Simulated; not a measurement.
Consider the isomerisation: `COC(C)(C)OC` → `OCCCCCO`.

Program: an electronic-structure code. Geometries: PBE0-D4/def2-TZVP. ΔE: electronic, gas phase. CBS: MP2 limit from def2 TZ/QZ plus the TZ coupled-cluster correction, frozen cores. DFT in def2-TZVPP. B3LYP here is the variant with VWN-RPA as its local correlation; programs differ in this. HSE06 is defined as in plane-wave codes. One conformer a species, not always the lowest.

Question: Is it downhill or uphill in electronic energy at CCSD(T)/CBS, and by how much? (An estimate is asked.)

Answer: Computed: Downhill: ΔE = -5.1 kcal/mol.

Question: What do these levels give: r2SCAN-D4, r2SCAN0-D4, BHLYP-D4, B2PLYP, PBE, revPBE, r2SCAN, B3LYP, HSE06, CCSD/def2-SVP, CCSD(T)/def2-SVP, SCS-MP2/def2-QZVPP? (An estimate is asked.)

Answer: the program gave: r2SCAN-D4 -2.2, r2SCAN0-D4 -3.6, BHLYP-D4 -3.1, B2PLYP -4.4, PBE -5.8, revPBE -7.4, r2SCAN -2.5, B3LYP -4.8, HSE06 -6.4, CCSD/def2-SVP -1.3, CCSD(T)/def2-SVP -0.4, SCS-MP2/def2-QZVPP -5.4 kcal/mol.

Largest T1 diagnostic among the species: 0.011.

Leaving LDA and LC-ωPBE aside and taking each functional with its dispersion term where it has one, the values, not all of them listed here, spread over 3.9 kcal/mol, from PBE-QIDH to B97M-V. LDA lies +3.7 kcal/mol from PBE without D4. From r2SCAN to r2SCAN0 (25 % exact exchange), in def2-TZVPP and without D4, ΔE moves by −1.4 kcal/mol.

Wall-clock times of runs on species here (19 atoms): PBE0-D4/def2-TZVPP single point (2 runs), 1.7 to 5.5 s each; r2SCAN-D4/def2-TZVPP single point (2 runs), 2.2 to 6 s each; B97M-V/def2-TZVPP single point (2 runs), 2.4 to 8 s each; CCSD(T)/def2-TZVPP single point (2 runs), 12 to 30 s each. They ran on one NVIDIA H100 GPU, with 2 threads of AMD EPYC 7R13. The hosts and some GPUs were shared with other jobs. The program was a development build.
